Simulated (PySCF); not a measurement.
Compound: Ag(PMe3)I, C3H9AgIP (singlet state).
Bonds: Ag1–P2, Ag1–I15, P2–C3, P2–C4, P2–C5. Hydrogens: H6, H7, H8 on C3; H9, H10, H11 on C4; H12, H13, H14 on C5.

Theory: PBE0-D3(BJ)/def2-SVP geometry optimisation, gas phase, def2 core potentials past Kr (PySCF 2.14.0).

Problem. How far are the bound atoms from Ag1?

Solution. 2 atoms: P2 2.372 Å, I15 2.589 Å. The nearest atom not counted as bound is C5, at 3.55 Å (others tie with it).

Problem. What is the shape at Ag1?

Solution. Linear: angle 179.2°.

Problem. What are the other bond lengths?

Solution. P2–C3, P2–C4, P2–C5 1.828 Å; C3–H6 and 8 like bonds 1.100 Å.

Problem. Give some angles away from the centre.

Solution. Ag1–P2–C3 115.2°, C3–P2–C4 103.5°.

Problem. What are the rotational constants (commonest isotopes, rigid rotor)?

Solution. A = 3582, B = 334.3, C = 334.3 MHz: a prolate symmetric top.

Point group: C3v (every atom within 0.08 Å of its image). Charge 0, singlet. Not checked by PBE0-D3(BJ)/def2-SVP frequencies.

Timing: the PBE0-D3(BJ)/def2-SVP geometry optimisation behind this (15 atoms in its input) took 1.8 min on one thread of Arm Neoverse V1, with a peak memory of 0.68 GiB. The host was shared with other jobs, which can slow a run.
